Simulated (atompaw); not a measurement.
## Cd (Z = 48): PAW (atompaw) pseudisation with PBEsol, scalar-relativistic reference atom.

Cd, PAW, made with atompaw 4.2.0.5 (PBEsol, scalar-relativistic). Core [Kr] 4d10, reference 5s0.5 5p0 (charge +1.5). Waves: 5s (bound): rc 2.85 bohr; 5s channel at 2.95 Ry: rc 2.45 bohr; 5p (bound, empty): rc 2.85 bohr; 5p channel at -0.35 Ry: rc 2.85 bohr. Local part: troulliermartins scheme with l = 2 at 1 Ry, radius 2.25 bohr. Core correction: smooth core density matched at 1.55 bohr. Augmentation charge: sinc compensation charge, radius 2.75 bohr; PAW radius 2.85 bohr; waves and projectors: custom rrkj gramschmidtortho.

(1) Is a potential produced?

Answers

(1) No. atompaw 4.2.0.5 stopped with "atompaw: The overlap operator has at least one negative eigenvalue!": the overlap operator built from these waves and projectors is not positive definite.

The atompaw run behind this lasted 1.9 s of wall time on one thread (processor not recorded).
